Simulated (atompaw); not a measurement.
Scattering properties, PAW (atompaw) potential for lawrencium

| Property | Result |
| --- | --- |
| Element | Lr (Z = 103) |
| Generator | atompaw 4.2.0.5 |
| Type | PAW |
| Functional | PBE |
| Relativity | scalar-relativistic |
| Frozen core | [Xe] 4f14 5d10 |
| Valence charge | 25 |
| Reference configuration | 5f13 6s2 6p6 6d1 7s2 7p1 |
| Partial waves | 6s (bound): rc 1.62 bohr; 7s (bound): rc 1.74 bohr; 6p (bound): rc 2.36 bohr; 7p (bound): rc 2.86 bohr; 6d (bound): rc 2.86 bohr; 6d channel at 0.45 Ry: rc 2.86 bohr; 5f (bound): rc 1.68 bohr; 5f channel at -1.05 Ry: rc 1.68 bohr |
| Local potential | bessel scheme, radius 2.74 bohr |
| Core correction | smooth core density matched at 2.18 bohr |
| Augmentation charge | sinc compensation charge, radius 2.80 bohr; PAW radius 2.86 bohr; waves and projectors: custom polynom2 7 10 vanderbiltortho |

The phase is arctan(r·u′/u) with u = r·R(r), unwrapped; energies in Ry, scanned from -8 to 5 Ry. A pole is an energy at which the radial function vanishes at the test radius. The pseudo phase is shifted by a multiple of π to meet the all-electron one at the reference energy, and phase errors are pseudo minus all-electron; the curves can meet again beyond the range given. Levels narrower than the energy grid can be missing from the lists of poles.

```json
{"channel": "s", "radius (bohr)": "2.87", "reference energy (Ry)": "-0.53", "poles, all-electron": "-5.74, 1.48", "poles, pseudo": "-5.74, 1.48", "unbroken range about the reference energy with phases within 0.05 rad": "below 4.3", "phase error 1 Ry above the reference energy (rad)": "-0.000"}
{"channel": "p", "radius (bohr)": "2.87", "reference energy (Ry)": "-0.15", "poles, all-electron": "-2.50, 3.58", "poles, pseudo": "-2.50, 4.35", "unbroken range about the reference energy with phases within 0.05 rad": "below 0.8", "phase error 1 Ry above the reference energy (rad)": "+0.050"}
{"channel": "d", "radius (bohr)": "2.87", "reference energy (Ry)": "-0.31", "poles, all-electron": "0.45", "poles, pseudo": "0.45", "unbroken range about the reference energy with phases within 0.05 rad": "below 2.5", "phase error 1 Ry above the reference energy (rad)": "+0.000"}
{"channel": "f", "radius (bohr)": "2.87", "reference energy (Ry)": "-1.44", "poles, all-electron": "-1.41, 3.61", "poles, pseudo": "-1.41, 4.40", "unbroken range about the reference energy with phases within 0.05 rad": "below 1.0", "phase error 1 Ry above the reference energy (rad)": "+0.000"}
```

Phases in the f channel:

```tsv
E (Ry)	all-electron	pseudo
-8.00	1.451	1.452
-7.76	1.450	1.450
-7.52	1.448	1.448
-7.28	1.446	1.446
-7.04	1.444	1.444
-6.80	1.442	1.442
-6.56	1.440	1.440
-6.32	1.438	1.438
-6.08	1.435	1.435
-5.84	1.433	1.433
-5.60	1.430	1.430
-5.36	1.427	1.427
-5.12	1.424	1.424
-4.88	1.421	1.421
-4.64	1.417	1.418
-4.40	1.414	1.414
-4.16	1.410	1.410
-3.92	1.405	1.406
-3.68	1.401	1.401
-3.44	1.396	1.396
-3.20	1.390	1.390
-2.96	1.383	1.384
-2.72	1.376	1.377
-2.48	1.368	1.368
-2.24	1.358	1.358
-2.00	1.345	1.345
-1.76	1.324	1.324
-1.52	1.218	1.218
-1.28	-1.769	-1.769
-1.04	-1.810	-1.810
-0.80	-1.835	-1.835
-0.56	-1.860	-1.860
-0.32	-1.889	-1.888
-0.08	-1.924	-1.923
0.16	-1.970	-1.968
0.40	-2.034	-2.029
0.64	-2.127	-2.117
0.88	-2.278	-2.253
1.12	-2.542	-2.482
1.36	-3.015	-2.876
1.60	-3.621	-3.428
1.84	-4.054	-3.896
2.08	-4.295	-4.178
2.32	-4.434	-4.343
2.56	-4.523	-4.446
2.80	-4.585	-4.516
3.04	-4.632	-4.567
3.28	-4.670	-4.606
3.52	-4.701	-4.636
3.76	-4.729	-4.661
4.00	-4.755	-4.683
4.24	-4.780	-4.701
4.48	-4.806	-4.718
4.72	-4.834	-4.733
4.96	-4.865	-4.747
```

Time and hardware: the atompaw run behind this needed 11 s (wall time) on one thread (processor not recorded).
